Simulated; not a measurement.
`O[SiH](O)C[SiH](O)F` and `O[SiH2]C[SiH](O)F` differ in one atom or group.

PBE0-D4/def2-TZVP geometries, multiplicity 1. Each molecule was computed in one conformer, which needn't be the lowest.

| property | `O[SiH](O)C[SiH](O)F` |
| --- | --- |
| LUMO energy (ωB97M-V/def2-TZVPP) / eV | 1.80 |
| LUMO energy (PBE0/def2-TZVPP) / eV | 0.30 |
| size of the dipole moment (ωB97M-V/def2-TZVPP) / D | 1.79 |
| HOMO energy (PBE/def2-TZVPP) / eV | -7.20 |
| LUMO energy (PBE/def2-TZVPP) / eV | -0.57 |
| HOMO energy (B3LYP/def2-TZVPP) / eV | -8.37 |

Q: What does the change do to each property? (Estimate.)

A: The calculation gave: 
| property | `O[SiH2]C[SiH](O)F` | shift |
| --- | --- | --- |
| LUMO energy (ωB97M-V/def2-TZVPP) / eV | 1.44 | -0.36 |
| LUMO energy (PBE0/def2-TZVPP) / eV | -0.12 | -0.42 |
| size of the dipole moment (ωB97M-V/def2-TZVPP) / D | 3.15 | 1.36 |
| HOMO energy (PBE/def2-TZVPP) / eV | -7.23 | -0.03 |
| LUMO energy (PBE/def2-TZVPP) / eV | -0.98 | -0.41 |
| HOMO energy (B3LYP/def2-TZVPP) / eV | -8.40 | -0.03 |

Dipoles are sizes alone; their direction can turn.

B3LYP here is the variant with VWN-RPA as its local correlation; programs differ in this.

Positive LUMOs are unbound, so they and the gaps depend on the basis.

Wall times of runs on species here (13 to 14 atoms): PBE0-D4/def2-TZVPP single point (2 runs), 2.1 to 4.8 s each; wB97M-V/def2-TZVPP single point (2 runs), 3.6 to 6 s each; PBE0-D4/def2-TZVP relaxation (2 runs), 35 to 36 s each. They ran on one NVIDIA H100 GPU, with 2 threads of AMD EPYC 7R13. The hosts and some GPUs were shared, so the times are rough. The program was a development build.
